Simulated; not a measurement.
Values are calculated unless marked as measured or tabulated.
Rn, configuration [Xe] 4f14 5d9.75 6s2 6p6 6d0.25 (fractional occupations, a model configuration). Level of theory: Dirac Kohn-Sham, RPBE, spin-unpolarised, spherical densities, finite nucleus; open shells are shared between the two j in proportion to 2j + 1; Fermi nuclear charge, rms radius 5.6915 fm (a radial shooting solver on a logarithmic mesh with Libxc functionals).

Radial electron density D(r) = 4 pi r^2 rho(r):

r (bohr)  D(r) (e/bohr)
0.002538          52.99
0.003668          77.42
0.005342          104.4
0.007718          124.4
0.01115           128.1
0.01611           117.5
0.02328           116.6
0.03363           144.9
0.0486            163.1
0.07021           136.7
0.1014            141.3
0.1466            149.3
0.2135            94.42
0.3084            107.1
0.4457            74.40
0.6439            34.65
0.9303            24.60
1.344             10.77
1.942             5.634
2.806             2.417
4.054            0.4658
5.858           0.03821
8.464          0.004329
12.33          0.007863
17.81           0.01511
25.73          0.008568
37.18         0.0009666

D(r) has 5 maxima, at r = 0.00997, 0.0463, 0.129, 0.326, 19.4 bohr, and minima at 0.0198, 0.0824, 0.231, 8.88 bohr, inside which lie 2.04, 11.02, 30.04, 85.76 electrons.

Cost: the run behind this took 0.51 s on one thread (processor not recorded).
